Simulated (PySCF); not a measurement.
Identify the compound

The spectra below were simulated for a compound C₃H₁₀O₂Si.

¹H NMR (500 MHz, computed): δ 5.04 (s, 2H), 4.11 (sept, 1H), 1.44 (br s, 1H), 1.25 (d, 6H).

¹³C{¹H} NMR (computed): δ 66.5 (CH), 27.3 (CH3).

Computational details: GFN2-xTB geometry, σ from GIAO-PBE0/pcSseg-1, in PySCF 2.14 (one conformer, in vacuum, non-relativistic, equivalent nuclei averaged).

δ = σ(ref) − σ, references computed at the same level: ¹H (σ = 31.72 ppm), ¹³C (σ = 186.93 ppm) vs TMS.

Q: Propose a structure and justify it.

A: 
1. Rings plus π bonds: 0.
2. 2 carbon signals for 3 carbons: some carbons are equivalent by symmetry or fast rotation.
3. Carbon types of the structure: 1 × CH, 2 × CH3, leaving 3 H on heteroatoms.
4. δC 66.5: sp3 CH bonded to O; deshielded by the electronegative neighbour.
5. δC 27.3: methyl carbon; aliphatic region, no heteroatom directly attached.
6. δH 5.04: hydrogen on a silicon bonded to 2 O.
7. δH 4.11: hydrogen on an sp3 CH bonded to O; its carbon carries O, which withdraws density.
8. δH 1.44: hydrogen on an oxygen bonded to Si; exchangeable; this is the value without hydrogen bonding to other molecules.
9. δH 1.25: hydrogen on a methyl carbon.

Structure: SMILES O(C(C)C)[SiH2]O.

The shifts were computed for this structure.

OH and NH positions are those of a molecule without intermolecular hydrogen bonds; in solution they move with solvent, concentration and temperature, and exchange usually removes their couplings. Shifts are as computed. Against solution values, carbons near 30 ppm lie about +3 ppm off and those near 130 ppm about +5 ppm. Of 1309 compounds with measured shifts, 239 miss one by over three times the rms of a fit or turn the order of signals round; such compounds aren't used in these exercises. No couplings were computed; multiplicities are counted from neighbouring protons, with m where these are inequivalent, close in shift, in a saturated or five-membered ring or joined by F or P, and br s for small geminal =CH2 splittings.

Cost: the PBE0/pcSseg-1 NMR shielding run behind this (16 atoms in its input) took 35 s of wall time on one thread of Arm Neoverse N1, with a peak memory of 0.83 GiB. The host was shared, so the time is rough.
